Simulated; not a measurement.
The numbers below are computed, except where a source is named.
All-electron atom: Pa IV in [Rn] 5f2.

Code: a radial shooting solver on a logarithmic mesh with Libxc functionals. Model: non-relativistic Kohn-Sham, PBE, spin-polarised, spherical densities, point nucleus; open shells are filled with parallel spins first (spin-orbit coupling, left out, can overturn this in heavy ions); relativity is left out, which matters for an element this heavy.

Energy parts (hartree):
| part | energy |
|---|---|
| total | -25009.9096 |
| kinetic | 25004.8512 |
| electron-nucleus | -59260.0266 |
| Hartree | 9672.1380 |
| exchange-correlation | -426.8721 |

Orbitals (lengths in bohr, moments of r in powers of bohr):
[
 {"orbital": "1s down", "occ.": "1", "eigenvalue (hartree)": "-3609.320", "<r^4>": "3.426e-07"},
 {"orbital": "1s up", "occ.": "1", "eigenvalue (hartree)": "-3609.320", "<r^4>": "3.426e-07"},
 {"orbital": "2s up", "occ.": "1", "eigenvalue (hartree)": "-624.9644", "<r^4>": "0.00005373"},
 {"orbital": "2s down", "occ.": "1", "eigenvalue (hartree)": "-624.9639", "<r^4>": "0.00005373"},
 {"orbital": "2p up", "occ.": "3", "eigenvalue (hartree)": "-604.4039", "<r^4>": "0.00003333"},
 {"orbital": "2p down", "occ.": "3", "eigenvalue (hartree)": "-604.4037", "<r^4>": "0.00003333"},
 {"orbital": "3s up", "occ.": "1", "eigenvalue (hartree)": "-157.3371", "<r^4>": "0.001736"},
 {"orbital": "3s down", "occ.": "1", "eigenvalue (hartree)": "-157.3281", "<r^4>": "0.001736"},
 {"orbital": "3p up", "occ.": "3", "eigenvalue (hartree)": "-147.3123", "<r^4>": "0.001508"},
 {"orbital": "3p down", "occ.": "3", "eigenvalue (hartree)": "-147.3040", "<r^4>": "0.001508"},
 {"orbital": "3d up", "occ.": "5", "eigenvalue (hartree)": "-128.5878", "<r^4>": "0.0009658"},
 {"orbital": "3d down", "occ.": "5", "eigenvalue (hartree)": "-128.5818", "<r^4>": "0.0009657"},
 {"orbital": "4s up", "occ.": "1", "eigenvalue (hartree)": "-39.91670", "<r^4>": "0.03399"},
 {"orbital": "4s down", "occ.": "1", "eigenvalue (hartree)": "-39.91341", "<r^4>": "0.03398"},
 {"orbital": "4p up", "occ.": "3", "eigenvalue (hartree)": "-35.31454", "<r^4>": "0.03510"},
 {"orbital": "4p down", "occ.": "3", "eigenvalue (hartree)": "-35.31101", "<r^4>": "0.03509"},
 {"orbital": "4d up", "occ.": "5", "eigenvalue (hartree)": "-26.74422", "<r^4>": "0.03688"},
 {"orbital": "4d down", "occ.": "5", "eigenvalue (hartree)": "-26.73989", "<r^4>": "0.03687"},
 {"orbital": "4f up", "occ.": "7", "eigenvalue (hartree)": "-14.89964", "<r^4>": "0.03897"},
 {"orbital": "4f down", "occ.": "7", "eigenvalue (hartree)": "-14.89259", "<r^4>": "0.03892"},
 {"orbital": "5s up", "occ.": "1", "eigenvalue (hartree)": "-9.28874", "<r^4>": "0.6164"},
 {"orbital": "5s down", "occ.": "1", "eigenvalue (hartree)": "-9.25418", "<r^4>": "0.6134"},
 {"orbital": "5p up", "occ.": "3", "eigenvalue (hartree)": "-7.53154", "<r^4>": "0.7546"},
 {"orbital": "5p down", "occ.": "3", "eigenvalue (hartree)": "-7.49419", "<r^4>": "0.7507"},
 {"orbital": "5d up", "occ.": "5", "eigenvalue (hartree)": "-4.47843", "<r^4>": "1.278"},
 {"orbital": "5d down", "occ.": "5", "eigenvalue (hartree)": "-4.43540", "<r^4>": "1.273"},
 {"orbital": "6s up", "occ.": "1", "eigenvalue (hartree)": "-2.08271", "<r^4>": "14.56"},
 {"orbital": "6s down", "occ.": "1", "eigenvalue (hartree)": "-2.04756", "<r^4>": "14.92"},
 {"orbital": "6p up", "occ.": "3", "eigenvalue (hartree)": "-1.58280", "<r^4>": "22.78"},
 {"orbital": "6p down", "occ.": "3", "eigenvalue (hartree)": "-1.55404", "<r^4>": "23.50"},
 {"orbital": "5f up", "occ.": "2", "eigenvalue (hartree)": "-1.12228", "<r^4>": "8.542"},
 {"orbital": "5f down", "occ.": "0", "eigenvalue (hartree)": "-1.07769", "<r^4>": "9.083"}
]

The highest occupied level is 5f up at -30.539 eV. The electron density at the nucleus is 5.437e+05 e/bohr^3. Virial ratio -V/T = 2.00020. The density falls to 0.001 e/bohr^3 at r = 3.69 bohr. For comparison, the ionisation energy in NIST's Atomic Spectra Database is 30.9 eV (semi-empirical). In exact Kohn-Sham theory the highest level is minus the ionisation energy, but local and semilocal functionals leave it too shallow, through self-interaction and a potential that decays too fast; potentials with the right tail come closer. Spin moment in Bohr magnetons: 2. The spin density at the nucleus is -0.160 e/bohr^3 (1s 0.002, 2s -0.080, 3s -0.260, 4s 0.127, 5s -1.530, 6s 1.582).

The calculation behind this needed 0.29 s of wall time on one thread (processor not recorded).
